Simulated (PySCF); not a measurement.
# How methods differ on the ionisation energy of Fm⁶³⁺

Fm⁶³⁺ [Kr] 4d1 (2D) → Fm⁶⁴⁺ [Kr] (1S), as a difference of total energies. All numbers are calculated (PySCF 2.14, scalar relativity by spin-free X2C-1e, in an even-tempered Gaussian basis (18 s from 10 bohr⁻², ratio 2.5; 14 p from 13 bohr⁻², ratio 2.5; 8 d from 13 bohr⁻², ratio 2.5; 4 f from 53 bohr⁻², ratio 2.7; 3 g from 80 bohr⁻², ratio 2.7)). Correlated levels: outer shells: [Ar] 3d10 frozen; virtual orbitals above 40 to 60 times the deepest correlated orbital energy dropped. The calculations carry no spin-orbit coupling.

```tsv
method	ionisation energy (eV)
UHF	4191.1
LDA	4194.3
PBE	4194.7
PBE0	4194.3
r2SCAN	4193.4
MP2 (outer shells)	4190.8
SCS-MP2 (outer shells)	4190.9
```

A first-order spin-orbit estimate (lowest level to lowest level, LS coupling) adds 54.736 eV.

Breit and QED terms and the two-electron picture change are absent.

First order in ζ underestimates the shift of j = l − 1/2 levels at high Z.

For comparison: 4245 ± 19 eV (theoretical estimate listed by NIST; NIST Atomic Spectra Database, ionization energies).
